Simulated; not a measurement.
Values are calculated unless marked as measured or tabulated.
All-electron atom: Ba I in [Xe] 6s2. Level of theory: scalar-relativistic Kohn-Sham, B86b exchange with PBE correlation, spin-polarised, spherical densities, finite nucleus; Fermi nuclear charge, rms radius 4.8378 fm (a radial shooting solver on a logarithmic mesh with Libxc functionals).

Unscreened Slater integrals over Kohn-Sham orbitals (cm^-1). They are taken over the spin-up orbitals.

integral    value
F0(6s,6s)   41415
F0(6s,5p)   51755
G1(6s,5p)  3663.6
F0(6s,5s)   52495
G0(6s,5s)  1943.1
F0(6s,4d)   54678
G2(6s,4d)  1253.3
F0(5p,5p)  102990
F2(5p,5p)   55428
F0(5p,5s)  110530
G1(5p,5s)   73643
F0(5p,4d)  129030
F2(5p,4d)   36367
G1(5p,4d)   10537
G3(5p,4d)   10118
F0(5s,5s)  120480
F0(5s,4d)  147300
G2(5s,4d)   16748
F0(4d,4d)  247150
F2(4d,4d)  125770
F4(4d,4d)   83948

The run behind this took 0.32 s of wall time on one thread (processor not recorded).
